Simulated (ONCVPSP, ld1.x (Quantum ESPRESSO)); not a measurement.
Hardness and transferability of assorted potentials

Generated with ld1.x 7.5 (TM, RRKJ, ultrasoft, PAW), atompaw 4.2 or ONCVPSP 4.0.1. The cutoff is in Ry: for ld1.x and atompaw files where the sum of valence levels is converged to 10 mRy in a Bessel basis, for ONCV files where the hardest occupied wave has 1 mHa per electron of residual kinetic energy. The error is the largest all-electron minus pseudo excitation energy over each file’s own four to seven test configurations (ionisations up to +4, promotions, holes and added fractions of an electron), all of which were solved. The labels leave out finer settings (local radius, basis sizes, second energies), which also bear on the numbers. Spin-polarised tests are not counted. The rows are a selection from randomly drawn settings: files with unsolved tests, undetermined cutoffs or missed reference levels are left out.

A true bound ghost makes a file unfit for plane-wave use even where its test errors are small: the radial tests pick states by their node count and pass the ghost by.

| element | potential | cutoff (Ry) | largest error (meV) | bound ghosts |
| --- | --- | --- | --- | --- |
| C | ONCV, LDA (Perdew-Wang 92), scalar-relativistic, rc 1.00/1.55/1.35 (spd), local smoothed, core correction no, reference 2s2 2p2, qcut 7.9/4.4/6.3, projectors 3/1/3 | 142 | +678 | none |
| Mg | ONCV, PBEsol, scalar-relativistic, rc 1.20/1.20/1.00 (spd), local smoothed, core correction yes, reference 2s2 2p6 3s1.5, qcut 12/14/10.6, projectors 2/2/2 | 128 | +250 | none |
| Al | ultrasoft, PBE, non-relativistic, rc 2.35/2.80 (sp), local smoothed, core correction no, reference 3s2 3p1 | 6 | +37 | none |
| Hf | ONCV, PBE, scalar-relativistic, rc 1.75/2.10/2.70 (spd), local smoothed, core correction yes, reference 5s2 5p6 5d2 6s1 6p1, qcut 6/7.4/5.9, projectors 2/2/2 | 30 | +11 | none |
| Au | ONCV, PBE, scalar-relativistic, rc 1.45/1.65/1.30 (spd), local smoothed, core correction yes, reference 5s2 5p6 5d10, qcut 7/8.9/8.2, projectors 2/2/3 | 45 | -12 | s |
| At | ONCV, PBE, scalar-relativistic, rc 1.45/1.40/1.70/1.40 (spdf), local smoothed, core correction no, reference 5s2 5p6 5d10 6s2 6p4, qcut 9.1/8/9.5/7.4, projectors 2/2/2/1 | 63 | -23 | none |
| Th | ONCV, PBE, non-relativistic, rc 2.75/2.80/2.95/1.70 (spdf), local smoothed, core correction yes, reference 5f1 6s2 6p6 6d1 7s2, qcut 4.3/5.6/3.4/8.5, projectors 2/1/2/1 | 63 | -166 | s, p |

Problem. Fill in the row for Se: ONCV, PBE, scalar-relativistic, rc 1.50/1.70/1.20 (spd), local smoothed, core correction no, reference 3d10 4s2 4p2, qcut 3.4/4.3/15.2, projectors 1/1/2.

Solution. cutoff 172 Ry, largest error +28 meV, bound ghosts: s.

Problem. Fill in the row for Pt: ONCV, BLYP, scalar-relativistic, rc 1.75/1.60/1.55 (spd), local smoothed, core correction no, reference 5s2 5p6 5d9 6s1, qcut 8.8/9.2/6.1, projectors 2/1/3.

Solution. cutoff 64 Ry, largest error -7.9 meV, bound ghosts: none.

Problem. Fill in the row for Au: ONCV, LDA (Perdew-Zunger), scalar-relativistic, rc 1.35/1.30/1.85 (spd), local smoothed, core correction yes, reference 5s2 5p6 5d10 6s1, qcut 6.9/11/9.2, projectors 2/2/2.

Solution. cutoff 85 Ry, largest error -38 meV, bound ghosts: none.

Time and hardware: 10 timed runs behind this took 1.9 to 6.5 s of wall time each (median 4.8 s), on one thread (processor not recorded).
